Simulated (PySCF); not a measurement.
Zr(C5H4NH2)Cl3, C5H6Cl3NZr (singlet state).
Bonds: Zr1–C2, Zr1–C4, Zr1–C5, Zr1–C6, Zr1–C7, Zr1–Cl14, Zr1–Cl15, Zr1–Cl16, C2–N3, C2–C4, C2–C7, C4–C5, C5–C6, C6–C7. Hydrogens: H8, H9 on N3; H10 on C4; H11 on C5; H12 on C6; H13 on C7.

Method: PySCF, PBE0-D3(BJ)/def2-SVP geometry optimisation, gas phase, def2 core potentials past Kr; density fitting, grid level 1; the optimiser is geomeTRIC in internal coordinates, started from a GFN2-xTB structure with every atom displaced at random (about 0.03 Å).

Step 0: E = -45590.9772 eV
```
atom  x, y, z in Å  |  force x, y, z in eV/Å
Zr1     0.3949   -0.0346   -1.3984   -1.872   2.213  -0.259
C2     -0.7894   -0.0751    0.6980    0.821  -0.067   0.285
N3     -2.2214   -0.1609    0.5163    3.758  -0.597  -0.439
C4      0.2388   -1.1453    0.6662   -7.740  -2.603   1.152
C5      1.4515   -0.6349    0.6325    3.804   2.997   1.206
C6      1.3506    0.8084    0.6745    1.753  -0.799   0.664
C7      0.0092    1.1387    0.7081   -3.554   1.249   0.626
H8     -2.6344    0.6653    0.8591   -1.004   1.007   0.533
H9     -2.5722   -1.0151    0.9000   -0.570  -0.420   0.297
H10    -0.1334   -2.2086    0.7908    0.936   1.049  -0.480
H11     2.3467   -1.1986    0.7838    0.807  -0.282  -0.293
H12     2.2062    1.4889    0.8132   -0.386  -0.236  -0.410
H13    -0.5092    2.1746    0.7897    1.279  -1.700  -0.370
Cl14    2.2713    0.0839   -2.5203    3.302   0.150  -1.599
Cl15   -0.7534    1.7538   -2.4196   -0.120   0.469   0.112
Cl16   -0.6903   -1.6745   -2.4276   -1.213  -2.430  -1.025
```

Step 1: E = -45592.3392 eV
```
atom  x, y, z in Å  |  force x, y, z in eV/Å
Zr1     0.3810   -0.0110   -1.4571   -0.102   0.367  -1.239
C2     -0.7842   -0.0560    0.7373    0.262  -0.327  -0.071
N3     -2.1566   -0.1764    0.5776    0.435   0.298   0.386
C4      0.1425   -1.1507    0.6943   -1.600   0.377   0.219
C5      1.4299   -0.6095    0.6839    1.170   0.528   0.548
C6      1.3419    0.8138    0.7005    0.370  -0.968   0.314
C7     -0.0219    1.1496    0.7283   -0.971  -0.296  -0.096
H8     -2.6565    0.6468    0.8980   -0.205  -0.132  -0.097
H9     -2.5291   -1.0379    0.9625   -0.157   0.054  -0.098
H10    -0.2038   -2.1788    0.7731    0.358  -0.202  -0.216
H11     2.3519   -1.1777    0.8082    0.027   0.027  -0.329
H12     2.1902    1.4857    0.8012    0.010   0.106  -0.263
H13    -0.4813    2.1285    0.7819    0.105   0.336  -0.157
Cl14    2.4555    0.1082   -2.6197   -0.159  -0.038   0.342
Cl15   -0.7462    1.8390   -2.4614    0.192  -0.192   0.358
Cl16   -0.7476   -1.8074   -2.5422    0.265   0.062   0.401
```

**Question.** Estimate the geometry and energy of step 2. (The exact step hangs on the optimiser's Hessian estimate; all steps are aligned on step 1, rigid shifts and turns removed.)

**Answer.** E = -45592.4805 eV, largest force 0.659 eV/Å
```
atom  x, y, z in Å  |  force x, y, z in eV/Å
Zr1     0.3772   -0.0042   -1.4602    0.169   0.090  -0.631
C2     -0.7908   -0.0605    0.7471    0.078  -0.041  -0.011
N3     -2.1582   -0.1594    0.6019   -0.131   0.048   0.358
C4      0.1313   -1.1458    0.6986   -0.498   0.007   0.090
C5      1.4469   -0.6149    0.6859    0.018   0.226   0.348
C6      1.3390    0.7941    0.6989    0.150  -0.213   0.238
C7     -0.0374    1.1433    0.7232   -0.098  -0.226  -0.100
H8     -2.6885    0.6563    0.8967    0.095  -0.093  -0.127
H9     -2.5694   -1.0189    0.9518    0.022   0.020  -0.137
H10    -0.1821   -2.1851    0.7430    0.176  -0.180  -0.134
H11     2.3767   -1.1811    0.7576   -0.082   0.013  -0.222
H12     2.1842    1.4755    0.7580   -0.009   0.124  -0.192
H13    -0.4785    2.1357    0.7511    0.113   0.150  -0.094
Cl14    2.4744    0.1232   -2.5749   -0.141  -0.056   0.257
Cl15   -0.7404    1.8419   -2.4096   -0.014   0.089   0.088
Cl16   -0.7188   -1.8342   -2.5027    0.152   0.040   0.269
```

The energy changes by -0.1413 eV. The first-order estimate −F·Δx gives -0.2103 eV and the mean of the old and new forces, exact on a quadratic surface, -0.1438 eV. The step makes an angle of 64° with the force vector and moves no atom by more than 0.056 Å.

What follows is the cost of the whole optimisation. The run took 11 min on one thread, Intel Xeon Platinum 8488C (x86_64), no GPU, shared host, and the process peaked at 1.1 GiB of memory.
